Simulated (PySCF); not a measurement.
Isomers of C5H10F2SSi, mass 168.024 u with the commonest isotopes. Method used: PBE0/pcSseg-1 in PySCF (dipole) on a GFN2-xTB geometry, gas phase. One conformer each, none proved a minimum here; rigid rotors.

Question: Order these by rotational constant A, smallest first.
A. `[CH3:1][S:2][SiH2:3]/[C:4]([CH2:5][F:6])=[C:7](/[CH3:8])[F:9]` with C1–S2–Si3–C4 -57°, S2–Si3–C4–C5 -84°, Si3–C4–C5–F6 -127°
B. `[CH2:1]=[C:2]([CH3:3])[Si@@H:4]([SH:5])[C:6]([CH3:7])([F:8])[F:9]` with C1–C2–Si4–S5 -119°, C2–Si4–S5–H 74°, C2–Si4–C6–C7 179°
C. `[CH3:1][C:2]([F:3])([F:4])[Si@@H:5]([SH:6])[CH:7]1[CH2:8][CH2:9]1` with C1–C2–Si5–S6 68°, C2–Si5–S6–H 40°, C2–Si5–C7–C8 168°

Answer: B (1348 MHz), C (1486 MHz), A (1566 MHz).

Question: Order these by rotational constant B, largest first.
A. `[CH3:1][C:2]([F:3])([F:4])[Si@@H:5]([SH:6])[CH:7]1[CH2:8][CH2:9]1` with C1–C2–Si5–S6 68°, C2–Si5–S6–H 40°, C2–Si5–C7–C8 168°
B. `[CH2:1]=[C:2]([CH3:3])[Si@@H:4]([SH:5])[C:6]([CH3:7])([F:8])[F:9]` with C1–C2–Si4–S5 -119°, C2–Si4–S5–H 74°, C2–Si4–C6–C7 179°
C. `[CH3:1][S:2][SiH2:3]/[C:4]([CH2:5][F:6])=[C:7](/[CH3:8])[F:9]` with C1–S2–Si3–C4 -57°, S2–Si3–C4–C5 -84°, Si3–C4–C5–F6 -127°

Answer: B (966.1 MHz), A (865.4 MHz), C (736.4 MHz).

Question: Order these by radius of gyration √(Σ m r²/M), largest first.
A. `[CH3:1][S:2][SiH2:3]/[C:4]([CH2:5][F:6])=[C:7](/[CH3:8])[F:9]` with C1–S2–Si3–C4 -57°, S2–Si3–C4–C5 -84°, Si3–C4–C5–F6 -127°
B. `[CH3:1][C:2]([F:3])([F:4])[Si@@H:5]([SH:6])[CH:7]1[CH2:8][CH2:9]1` with C1–C2–Si5–S6 68°, C2–Si5–S6–H 40°, C2–Si5–C7–C8 168°
C. `[CH2:1]=[C:2]([CH3:3])[Si@@H:4]([SH:5])[C:6]([CH3:7])([F:8])[F:9]` with C1–C2–Si4–S5 -119°, C2–Si4–S5–H 74°, C2–Si4–C6–C7 179°

Answer: A (2.344 Å), B (2.241 Å), C (2.216 Å).

| SMILES | point group | Ia (u·Å²) | Ib (u·Å²) | Ic (u·Å²) | κ | μa (D) | μb (D) | μc (D) |
| --- | --- | --- | --- | --- | --- | --- | --- | --- |
| CC(F)(F)[Si@@H](S)C1CC1 | C1 | 340.04 | 584.01 | 763.76 | -0.51 | 0.29 | 0.18 | 0.66 |
| C=C(C)[Si@@H](S)C(C)(F)F | C1 | 374.79 | 523.09 | 752.26 | -0.13 | 0.33 | 0.03 | 0.50 |
| CS[SiH2]/C(CF)=C(/C)F | C1 | 322.79 | 686.31 | 837.84 | -0.72 | 1.13 | 1.34 | 1.21 |

Time and hardware: 3 timed runs behind this (PBE0/pcSseg-1 NMR shielding; inputs of 19 atoms) took 49 to 55 s of wall time each, on one thread of Arm Neoverse V1. The hosts were shared with other jobs.
